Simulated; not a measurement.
All-electron atom: Ds in [Rn] 5f14 6d9 7s1 (a chosen configuration; the ground configuration is not known). Method: scalar-relativistic Kohn-Sham, BLYP, spin-polarised, spherical densities, point nucleus; open shells are filled with parallel spins first (spin-orbit coupling, left out, can overturn this in heavy ions); computed with a radial shooting solver on a logarithmic mesh with Libxc functionals.

Radial electron density D(r) = 4 pi r^2 rho(r):

r (bohr),D(r) (e/bohr),spin D(r)
0.000626,39.73,0.00139
0.0007346,46.86,0.00163
0.0008552,54.60,0.00187
0.001004,63.80,0.00216
0.001168,73.57,0.00245
0.001371,84.89,0.00276
0.001609,97.15,0.00308
0.001873,109.5,0.00336
0.002198,122.8,0.00361
0.002559,135.3,0.00378
0.003003,147.7,0.00384
0.003496,157.9,0.00377
0.004102,166.3,0.00350
0.004814,171.4,0.00302
0.005604,172.6,0.00238
0.006577,169.8,0.00154
0.007656,163.9,0.000709
0.008985,155.6,-0.0000340
0.01046,148.2,-0.000381
0.01227,144.1,-0.0000998
0.0144,146.9,0.00106
0.01677,157.9,0.00302
0.01968,177.6,0.00576
0.02291,200.1,0.00854
0.02688,220.5,0.0111
0.0313,229.4,0.0130
0.03673,223.3,0.0152
0.0431,204.8,0.0196
0.05018,186.8,0.0271
0.05888,181.5,0.0377
0.06855,194.8,0.0449
0.08044,217.7,0.0410
0.09365,227.9,0.0233
0.1099,211.8,0.000920
0.129,177.9,-0.00189
0.1501,155.4,0.0257
0.1762,158.9,0.0661
0.2051,174.1,0.0760
0.2407,170.5,0.0436
0.2802,137.9,0.0143
0.3288,95.23,0.0372
0.3859,72.07,0.100
0.4492,70.42,0.134
0.5272,71.76,0.113
0.6137,63.99,0.0807
0.7202,49.15,0.0853
0.8384,36.12,0.139
0.9839,26.61,0.253
1.155,20.02,0.444
1.344,14.98,0.682
1.577,10.57,0.910
1.836,7.314,1.01
2.155,4.787,0.949
2.509,3.056,0.761
2.944,1.767,0.508
3.455,0.9200,0.284
4.022,0.4390,0.137
4.72,0.1736,0.0517
5.495,0.06097,0.0163
6.448,0.01658,0.00362
7.507,0.003900,0.000598
8.809,0.0006654,0.0000435

D(r) has 5 maxima, at r = 0.00543, 0.0318, 0.0929, 0.219, 0.507 bohr, and minima at 0.0126, 0.0566, 0.159, 0.421 bohr, inside which lie 1.78, 10.49, 30.27, 62.92 electrons.

Timing: the run behind this needed 0.46 s (wall time) on one thread (processor not recorded).
